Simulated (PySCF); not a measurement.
## RaC at ROHF-MP2

Level: ROHF-MP2. PySCF, spin-free X2C with a Gaussian nucleus, basis sets Ra cc-pVTZ-X2C, C cc-pVTZ-DK.

- state: triplet, unpaired electrons π ↑↑
- bond length: 2.489 Å
- harmonic wavenumber: 537 cm⁻¹
- force constant: 1.94 mdyn/Å
- rotational constant Be: 0.2389 cm⁻¹
- anharmonicity ωexe: 7.86 cm⁻¹
- vibration–rotation constant αe: 0.00325 cm⁻¹
- well depth De to Ra + C: 1.53 eV
- dissociation energy D0: 1.49 eV

Correlated steps freeze 35 core orbitals. These are scalar-relativistic numbers at best; spin–orbit coupling would shift them, the dissociation energy most. The state was picked by a PBE0 search and need not be the measured ground state.
